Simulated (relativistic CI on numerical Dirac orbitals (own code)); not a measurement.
**Md⁴²⁺: sensitivity of the levels to the model**

Base calculation: Dirac-Coulomb-Breit CI, KLI orbitals optimised for each configuration, model QED, unscaled Slater integrals.

Configurations in the expansion (outside the closed core [Ar] 3d10): 4s²4p⁶4d¹⁰4f¹³, 4s²4p⁶4d⁹4f¹⁴, 4s²4p⁶4d¹⁰4f¹²5s, 4s²4p⁶4d¹⁰4f¹¹5s², 4s²4p⁶4d¹⁰4f¹²5p, 4s²4p⁵4d¹⁰4f¹⁴, 4s²4p⁶4d¹⁰4f¹¹5s5p, 4s²4p⁶4d¹⁰4f¹²5d, 4s²4p⁶4d¹⁰4f¹¹5p², 4s²4p⁶4d⁹4f¹³5s, 4s²4p⁶4d¹⁰4f¹¹5s5d, 4s²4p⁶4d⁹4f¹²5s², 4s4p⁶4d¹⁰4f¹⁴, 4s²4p⁶4d¹⁰4f¹²5f, 4s²4p⁶4d⁸4f¹⁴5s, 4s²4p⁶4d¹⁰4f¹¹5p5d, 4s²4p⁶4d⁹4f¹²5s5p, 4s²4p⁶4d⁹4f¹³5p, 4s²4p⁶4d¹⁰4f¹²6s, 4s²4p⁶4d⁸4f¹⁴5p, 4s²4p⁶4d¹⁰4f¹²5g, 4s²4p⁶4d¹⁰4f¹¹5d², 4s²4p⁶4d⁹4f¹²5p², 4s²4p⁶4d¹⁰4f¹²6p, 4s²4p⁶4d⁸4f¹³5s², 4s²4p⁶4d⁹4f¹³5d, 4s²4p⁵4d¹⁰4f¹²5s², 4s²4p⁶4d⁸4f¹⁴5d, 4s²4p⁶4d¹⁰4f¹²6d, 4s²4p⁵4d¹⁰4f¹³5s, 4s²4p⁵4d⁹4f¹⁴5s, 4s²4p⁶4d¹⁰4f¹²7s, 4s²4p⁶4d⁹4f¹³6s, 4p⁶4d¹⁰4f¹⁴5s. Levels of other configurations are missing.

Variants: (1) valence Slater integrals scaled by 0.9; (2) non-relativistic limit. Shifts of the energy above 4s²4p⁶4d¹⁰4f¹³ ²F°7/2, in eV, for the lowest level and the first level of each name with at least 55 % of one term (blank where a level changes its place among those of its configuration and J or its character, or is not in the variant):

| Level | Base | Δ(1) | Δ(2) |
| --- | --- | --- | --- |
| 4s²4p⁶4d¹⁰4f¹³ ²F°7/2 | 0.000 | 0.000 | 0.000 |
| 4s²4p⁶4d¹⁰4f¹³ ²F°5/2 | 20.695 | -0.012 | -20.695 |
| 4s²4p⁶4d¹⁰4f¹²5s ⁴H13/2 | 290.255 | +0.544 | +238.316 |
| 4s²4p⁶4d¹⁰4f¹²5s ²H11/2 | 292.099 | +0.365 |  |
| 4s²4p⁶4d¹⁰4f¹²5s ⁴F9/2 | 292.346 | +0.340 |  |
| 4s²4p⁶4d¹⁰4f¹²5s ⁴H9/2 | 310.971 | +0.545 |  |
| 4s²4p⁶4d¹⁰4f¹²5s ⁴H11/2 | 311.000 | +0.511 |  |
| 4s²4p⁶4d¹⁰4f¹²5s ⁴F7/2 | 312.797 | +0.388 | +218.356 |
| 4s²4p⁶4d¹⁰4f¹²5s ⁴F5/2 | 314.052 | +0.265 |  |
| 4s²4p⁶4d¹⁰4f¹²5s ⁴P5/2 | 319.761 | -0.273 |  |
| 4s²4p⁶4d¹⁰4f¹²5s ²I13/2 | 321.568 | -0.597 | +219.727 |
| 4s²4p⁶4d¹⁰4f¹²5s ²I11/2 | 321.686 | -0.585 | +219.609 |
| 4s²4p⁶4d¹⁰4f¹²5s ⁴P3/2 | 323.754 | -0.648 | +217.243 |
| 4s²4p⁶4d¹⁰4f¹²5s ²P1/2 | 325.073 | -0.797 | +218.075 |
| 4s²4p⁶4d¹⁰4f¹²5s ⁴H7/2 | 332.305 | +0.488 |  |
| 4s²4p⁶4d¹⁰4f¹²5s ²S1/2 | 353.343 | -1.594 | +204.275 |
| 4s²4p⁶4d¹⁰4f¹²5p ⁴G°11/2 | 379.266 | +0.677 | +216.731 |
| 4s²4p⁶4d¹⁰4f¹²5p ²K°13/2 | 410.396 | -0.479 |  |
| 4s²4p⁶4d¹⁰4f¹²5p ²H°11/2 | 411.070 | -0.504 |  |
| 4s²4p⁶4d⁹4f¹⁴ ²D5/2 | 430.974 | +0.215 | -24.730 |
| 4s²4p⁶4d⁹4f¹⁴ ²D3/2 | 505.104 | +0.233 | -98.859 |
| 4s²4p⁶4d¹⁰4f¹²5p ⁴I°15/2 | 523.720 | +0.604 | +74.933 |

At this charge energies of transitions that change n are usually good to better than 1 %, and those within a shell (Δn = 0) to a few per cent.

Ionisation energy from the two ground configurations alone: base 2066 eV. The NIST ASD value (theoretical) is 1930 eV. The gap of more than 2 % comes from missing correlation, or from a tabulated value that is itself an estimate.

LS names give the leading component of a level, which can be under half, so a name can repeat, a term be missing and a line seem to break the LS rules.

Run times: 3 timed runs behind this took 15 to 19 s of wall time each, on one thread (processor not recorded).
